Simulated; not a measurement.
Results of a calculation; reference values are marked as such.
Es3+, 96 electrons, occupied as [Rn] 5f10 (the NIST ground configuration). Code: a radial shooting solver on a logarithmic mesh with Libxc functionals. Model: Dirac Kohn-Sham, relativistic LDA (MacDonald-Vosko exchange, VWN5 correlation), spin-unpolarised, spherical densities, finite nucleus; open shells fill j = l - 1/2 first; Fermi nuclear charge, rms radius 5.85 fm (estimated from 0.836 A^(1/3) + 0.57 fm).

Normalised radial functions P(r) = r R(r) (large component), r in bohr:

```
   r/bohr * 5d3/2, o 6p3/2 (the largest magnitude, 1.36, reaches the edge; | marks zero, & curves that meet)
0.0009123                             &
 0.001062                             &
 0.001227                             &
 0.001417                             &
 0.001649                             &
 0.001905                             &
   0.0022                             &
 0.002561                             &
 0.002957                             &
 0.003415                             &
 0.003976                             &
 0.004592                             &
 0.005303                             *o
 0.006173                             *o
  0.00713                             *o
 0.008234                             *o
 0.009585                             *o
  0.01107                             * o
  0.01278                             |*o
  0.01488                             |*o
  0.01719                             |* o
  0.01985                             | *o
  0.02311                             | *o
  0.02669                             |  &
  0.03082                             |  o*
  0.03588                             |  o *
  0.04144                             | o    *
  0.04786                             | o     *
  0.05572                             o         *
  0.06434                            o|          *
  0.07431                          o  |          *
  0.08651                         o   |          *
  0.09991                        o    |        *
   0.1154                         o   |     *
   0.1343                          o  |*
   0.1551                         *  o|
   0.1792                   *         | o
   0.2086               *             |    o
   0.2409              *              |     o
   0.2782               *             |     o
   0.3238                     *       |  o
    0.374                            o*
   0.4319                       o     |         *
   0.5028                    o        |                  *
   0.5807                    o        |                        *
   0.6707                      o      |                          *
   0.7807                            o|                        *
   0.9017                             |    o               *
    1.041                             |           o   *
    1.212                             |         *     o
      1.4                             |     *           o
    1.617                             |  *              o
    1.882                             |*             o
    2.174                             |*          o
    2.511                             *       o
    2.923                             *    o
    3.375                             *  o
    3.898                             *o
    4.538                             &
    5.241                             &
```

5d3/2: eigenvalue -168.77 eV, 2 radial nodes at r = 0.138, 0.373 bohr, <r> = 0.742 bohr, 90 % of the charge inside 1.08 bohr. 6p3/2: eigenvalue -48.924 eV, 4 radial nodes at r = 0.0570, 0.159, 0.361, 0.802 bohr, <r> = 1.65 bohr, 90 % of the charge inside 2.37 bohr.

Timing: the calculation behind this needed 0.21 s (wall time) on one thread (processor not recorded).
